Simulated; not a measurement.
Results of a calculation; reference values are marked as such.
Lr46+, configuration [Kr] 4d10 4f11 (the NIST ground configuration). Level of theory: Dirac Kohn-Sham, PBE, spin-unpolarised, spherical densities, point nucleus; open shells are shared between the two j in proportion to 2j + 1 (a radial shooting solver on a logarithmic mesh with Libxc functionals).

Unscreened Slater integrals over Kohn-Sham orbitals (eV). Large and small components are both included.

| integral | value |
|---|---|
| F0(4f7/2,4f7/2) | 90.592 |
| F2(4f7/2,4f7/2) | 48.261 |
| F4(4f7/2,4f7/2) | 31.564 |
| F6(4f7/2,4f7/2) | 23.117 |
| F0(4f7/2,4f5/2) | 91.311 |
| F2(4f7/2,4f5/2) | 48.522 |
| F4(4f7/2,4f5/2) | 31.706 |
| G2(4f7/2,4f5/2) | 47.834 |
| G4(4f7/2,4f5/2) | 31.277 |
| G6(4f7/2,4f5/2) | 22.904 |
| F0(4f7/2,4d5/2) | 86.180 |
| F2(4f7/2,4d5/2) | 42.823 |
| F4(4f7/2,4d5/2) | 27.760 |
| G1(4f7/2,4d5/2) | 43.666 |
| G3(4f7/2,4d5/2) | 30.156 |
| G5(4f7/2,4d5/2) | 22.162 |
| F0(4f7/2,4d3/2) | 87.780 |
| F2(4f7/2,4d3/2) | 43.916 |
| G3(4f7/2,4d3/2) | 31.313 |
| G5(4f7/2,4d3/2) | 22.913 |
| F0(4f5/2,4f5/2) | 92.056 |
| F2(4f5/2,4f5/2) | 48.817 |
| F4(4f5/2,4f5/2) | 31.875 |
| F0(4f5/2,4d5/2) | 86.784 |
| F2(4f5/2,4d5/2) | 42.798 |
| F4(4f5/2,4d5/2) | 27.638 |
| G1(4f5/2,4d5/2) | 43.003 |
| G3(4f5/2,4d5/2) | 29.717 |
| G5(4f5/2,4d5/2) | 21.842 |
| F0(4f5/2,4d3/2) | 88.426 |
| F2(4f5/2,4d3/2) | 43.938 |
| G1(4f5/2,4d3/2) | 45.841 |
| G3(4f5/2,4d3/2) | 31.368 |
| F0(4d5/2,4d5/2) | 83.789 |
| F2(4d5/2,4d5/2) | 42.607 |
| F4(4d5/2,4d5/2) | 28.929 |
| F0(4d5/2,4d3/2) | 85.182 |
| F2(4d5/2,4d3/2) | 43.126 |
| G2(4d5/2,4d3/2) | 42.655 |
| G4(4d5/2,4d3/2) | 28.979 |
| F0(4d3/2,4d3/2) | 86.680 |
| F2(4d3/2,4d3/2) | 43.824 |

Run time: the calculation behind this took 0.12 s of wall time on one thread (processor not recorded).
